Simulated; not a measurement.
Problem. Species: Ra4+. Configuration: [Xe] 4f14 5d8 6s2 6p6 (not the ground configuration). Method: scalar-relativistic Kohn-Sham, PBEsol, spin-polarised, spherical densities, finite nucleus; open shells are filled with parallel spins first (spin-orbit coupling, left out, can overturn this in heavy ions); Fermi nuclear charge, rms radius 5.7211 fm; computed with a radial shooting solver on a logarithmic mesh with Libxc functionals. Some entries of the table are withheld. Estimate them.

| orbital | occ. | eigenvalue (hartree) | <r> (bohr) |
|---|---|---|---|
| 1s up | 1 | -3827.101 | 0.01457 |
| 1s down | 1 | -3827.101 | 0.01457 |
| 2s up | 1 | -705.1087 | 0.06122 |
| 2s down | 1 | -705.0959 | 0.06122 |
| 2p up | 3 | -594.8584 | 0.05640 |
| 2p down | 3 | -594.8474 | 0.05640 |
| 3s up | 1 | -176.4156 | 0.1579 |
| 3s down | 1 | -176.4095 | 0.1579 |
| 3p up | 3 | -145.4257 | 0.1611 |
| 3p down | 3 | -145.4190 | 0.1611 |
| 3d up | 5 | -116.5923 | 0.1463 |
| 3d down | 5 | -116.5824 | 0.1463 |
| 4s up | 1 | -44.75961 | 0.3440 |
| 4s down | 1 | -44.74728 | 0.3440 |
| 4p up | 3 | -34.61008 | 0.3687 |
| 4p down | 3 | -34.59828 | 0.3687 |
| 4d up | 5 | -23.74601 | 0.3841 |
| 4d down | 5 | -23.73223 | 0.3840 |
| 4f up | 7 | -12.00004 | 0.3872 |
| 4f down | 7 | -11.98440 | 0.3869 |
| 5s up | 1 | -10.82174 | 0.7276 |
| 5s down | 1 | -10.76037 | 0.7268 |
| 5p up | 3 | -7.75020 | 0.8166 |
| 5p down | 3 | -7.68082 | 0.8162 |
| 5d up | 5 | (1) | 0.9664 |
| 5d down | 3 | (2) | 0.9687 |
| 6s up | 1 | -2.78247 | 1.565 |
| 6s down | 1 | -2.75768 | 1.575 |
| 6p up | 3 | -1.97966 | 1.853 |
| 6p down | 3 | -1.96680 | 1.863 |

Solution. 
(1) 5d up eigenvalue (hartree): -4.35072
(2) 5d down eigenvalue (hartree): -4.28128

Run time: the run behind this took 0.21 s of wall time on one thread (processor not recorded).
